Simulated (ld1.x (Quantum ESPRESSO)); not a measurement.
## Building the PAW potential for praseodymium (PBEsol, scalar-relativistic).

praseodymium, PAW, made with ld1.x (Quantum ESPRESSO) 7.5 (PBEsol, scalar-relativistic). Core [Kr] 4d10, reference 4f3 5s2 5p6 5d0 6s1.5 6p0 (charge +0.5). Waves: 5s (bound): rcut 1.90, rcutus 2.05 bohr; 6s (bound): rcut 1.90, rcutus 2.05 bohr; 5p (bound): rcut 2.30, rcutus 2.70 bohr; 6p (bound, empty): rcut 2.30, rcutus 2.70 bohr; 5d (bound, empty): rcut 2.45, rcutus 2.60 bohr; 5d channel at 0.65 Ry: rcut 2.45, rcutus 2.60 bohr; 4f (bound): rcut 0.70, rcutus 0.95 bohr; 4f channel at 1.95 Ry: rcut 0.70, rcutus 0.95 bohr. Local part: all-electron potential smoothed inside 2.35 bohr (lloc = -1). Core correction: a·sin(br)/r model core inside 0.55 bohr. Augmentation charge: PSQ, inside the norm-conserving radii.

All-electron outer shells of the reference configuration (PBEsol, scalar-relativistic, ld1.x):

| shell | level (eV) | outermost node (bohr) | outermost maximum (bohr) |
| --- | --- | --- | --- |
| 4p | -217.72 | 0.32 | 0.60 |
| 4d | -113.15 | 0.30 | 0.64 |
| 5s | -41.85 | 0.74 | 1.35 |
| 5p | -24.27 | 0.79 | 1.53 |
| 6s | -5.72 | 1.81 | 3.71 |
| 5d | -4.58 | 0.91 | 2.25 |
| 4f | -4.04 | – | 0.69 |
| 6p | -3.14 | 2.16 | 4.76 |

Q: Does this generation succeed?

A: No. ld1.x (Quantum ESPRESSO) 7.5 stopped with "new_paw_hamiltonian: negative rho": the spherical valence density built from the smooth waves and the augmentation charge turned negative at some radius.

Time and hardware: the run behind this lasted 0.26 s of wall time on one thread (processor not recorded).
